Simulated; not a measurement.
The samarium ion Sm4+, 58 electrons, occupied as [Xe] 4f3 5d1 (not the ground configuration). Method: Dirac Kohn-Sham, BLYP, spin-unpolarised, spherical densities, point nucleus; open shells are shared between the two j in proportion to 2j + 1; computed with a radial shooting solver on a logarithmic mesh with Libxc functionals.

Unscreened Slater integrals over Kohn-Sham orbitals (eV). Large and small components are both included.

| integral | value |
|---|---|
| F0(5d5/2,5d5/2) | 12.517 |
| F2(5d5/2,5d5/2) | 6.6741 |
| F4(5d5/2,5d5/2) | 4.4905 |
| F0(5d5/2,5d3/2) | 12.603 |
| F2(5d5/2,5d3/2) | 6.7165 |
| G2(5d5/2,5d3/2) | 6.7133 |
| G4(5d5/2,5d3/2) | 4.5167 |
| F0(5d5/2,4f7/2) | 15.721 |
| F2(5d5/2,4f7/2) | 4.3388 |
| F4(5d5/2,4f7/2) | 2.1693 |
| G1(5d5/2,4f7/2) | 1.8004 |
| G3(5d5/2,4f7/2) | 1.5855 |
| G5(5d5/2,4f7/2) | 1.2433 |
| F0(5d5/2,4f5/2) | 15.737 |
| F2(5d5/2,4f5/2) | 4.3087 |
| F4(5d5/2,4f5/2) | 2.1472 |
| G1(5d5/2,4f5/2) | 1.7640 |
| G3(5d5/2,4f5/2) | 1.5604 |
| G5(5d5/2,4f5/2) | 1.2250 |
| F0(5d3/2,5d3/2) | 12.691 |
| F2(5d3/2,5d3/2) | 6.7628 |
| F0(5d3/2,4f7/2) | 15.914 |
| F2(5d3/2,4f7/2) | 4.4533 |
| G3(5d3/2,4f7/2) | 1.6498 |
| G5(5d3/2,4f7/2) | 1.2906 |
| F0(5d3/2,4f5/2) | 15.930 |
| F2(5d3/2,4f5/2) | 4.4226 |
| G1(5d3/2,4f5/2) | 1.8537 |
| G3(5d3/2,4f5/2) | 1.6260 |
| F0(4f7/2,4f7/2) | 30.826 |
| F2(4f7/2,4f7/2) | 14.938 |
| F4(4f7/2,4f7/2) | 9.4310 |
| F6(4f7/2,4f7/2) | 6.8017 |
| F0(4f7/2,4f5/2) | 30.949 |
| F2(4f7/2,4f5/2) | 14.997 |
| F4(4f7/2,4f5/2) | 9.4677 |
| G2(4f7/2,4f5/2) | 14.965 |
| G4(4f7/2,4f5/2) | 9.4486 |
| G6(4f7/2,4f5/2) | 6.8147 |
| F0(4f5/2,4f5/2) | 31.072 |
| F2(4f5/2,4f5/2) | 15.056 |
| F4(4f5/2,4f5/2) | 9.5056 |

The run behind this took 0.18 s on one thread (processor not recorded).
